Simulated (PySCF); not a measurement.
Orbital gap (eV) of eight silicon and germanium compounds: PBE beside B3LYP, computed with PySCF for isolated molecules in the bases named; differences from unrounded values. The eight are the first of their class met in an unordered collection, after screening for sound electronic states; none was chosen by its value. Each molecule has one DFT geometry for both levels.

```tsv
molecule	basis	B3LYP	PBE	difference
C₂H₄FNOSi, SMILES O=C/N=C/[SiH2]F	def2-TZVP	4.97	2.87	-2.10
C3H8Si2, SMILES C=C1C[SiH2][SiH2]1	def2-TZVP	6.18	4.57	-1.60
C2H8N2Si, SMILES [SiH](N)(C=C)N	def2-TZVP	6.27	[?]	[?]
Si(CCH)2(H)(Me) (C5H6Si), SMILES C#C[SiH](C)C#C	def2-TZVP	7.18	5.49	-1.69
chloro(ethenylsilyl)silane (C₂H₇ClSi₂), SMILES [SiH2](Cl)[SiH2]C=C	def2-TZVP	6.20	4.57	-1.63
Si(H)(Me)(NH2)2 (CH8N2Si), SMILES C[SiH](N)N	def2-TZVP	7.07	[?]	[?]
C3H7ClSi, SMILES C[SiH2]/C=C/Cl	def2-TZVP	6.40	4.74	-1.66
FH6NOSi2, SMILES N[Si@@](O)(F)[SiH3]	def2-TZVP	7.53	[?]	[?]
```

### Question
What belongs in the gaps? (The exact figures need the calculation; the answer reports its results.)

### Answer

- FH6NOSi2, SMILES N[Si@@](O)(F)[SiH3], PBE: 5.68
- FH6NOSi2, SMILES N[Si@@](O)(F)[SiH3], difference: -1.85
- C2H8N2Si, SMILES [SiH](N)(C=C)N, PBE: 4.32
- C2H8N2Si, SMILES [SiH](N)(C=C)N, difference: -1.95
- Si(H)(Me)(NH2)2 (CH8N2Si), SMILES C[SiH](N)N, PBE: 5.41
- Si(H)(Me)(NH2)2 (CH8N2Si), SMILES C[SiH](N)N, difference: -1.66

PBE lies below B3LYP in 8 and above it in 0 of the eight; the mean signed difference is -1.77 and the largest -2.10 eV.
